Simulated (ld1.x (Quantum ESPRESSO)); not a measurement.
# Pseudopotential generation for tungsten (W): TM, revPBE, scalar-relativistic.

ld1.x (Quantum ESPRESSO) 7.5 input, shortened:

```
&input
   title='W', zed=74., rel=1, dft='REVPBE', iswitch=3,
   config='[Xe] 4f14 5d4 6s2 6p0'
 /
 &inputp
   pseudotype=2, tm=.true., lloc=0,
   nlcc=.false.
 /
3
5P  2  1   6.00   0.00  1.90  1.90  0.0
5D  3  2   4.00   0.00  2.25  2.25  0.0
5S  1  0   2.00   0.00  1.50  1.50  0.0
 &test
   configts(1)='5s2 5p6 5d4 6s2 6p0'
 /
```

Occupied shells without a wave of their own: 6s. They enter only through the test configuration that unscreens the potential.

All-electron outer shells of the reference configuration (revPBE, scalar-relativistic, ld1.x):

| shell | level (eV) | outermost node (bohr) | outermost maximum (bohr) |
| --- | --- | --- | --- |
| 4d | -238.41 | 0.22 | 0.45 |
| 5s | -79.03 | 0.53 | 0.96 |
| 5p | -43.16 | 0.57 | 1.09 |
| 4f | -33.16 | – | 0.43 |
| 6s | -5.65 | 1.28 | 2.67 |
| 5d | -4.43 | 0.63 | 1.49 |
| 6p | -1.33 | 1.54 | 3.75 |

(1) Estimate the cutoffs (Ry, on a coarse ladder) from which the occupation-weighted sum of valence levels, in a spherical-Bessel basis at the reference potential, stays within 10 and 1 mRy of its value at 400 Ry.

(2) What does a ghost test show?

(3) Which valence shell sets the plane-wave cutoff?

(4) Tests: 5s2 5p6 5d4 6s1 6p0; 5s2 5p6 5d4 6s0 6p0; 5s2 5p6 5d3 6s0 6p0; 5s2 5p6 5d3 6s2 6p1; 5s2 5p6 5d2 6s0 6p0; 5s2 5p6 5d4 6s1 6p1; 5s2 5p5 5d4 6s2 6p0. Which has the largest error in its energy relative to the reference configuration, and how large is it?

## Answers

(1) 70 Ry and 120 Ry.

(2) No extra level below or beside the all-electron valence levels (p, d, s, f tested).

(3) 5s: its level needs 90 Ry to come within 1 mRy, against 70 Ry for 6s.

(4) 5s2 5p6 5d2 6s0 6p0, with -3770 meV (all-electron minus pseudo) on +86.73 eV.

Timing: the calculation behind this needed 2.6 s of wall time on one thread (processor not recorded).
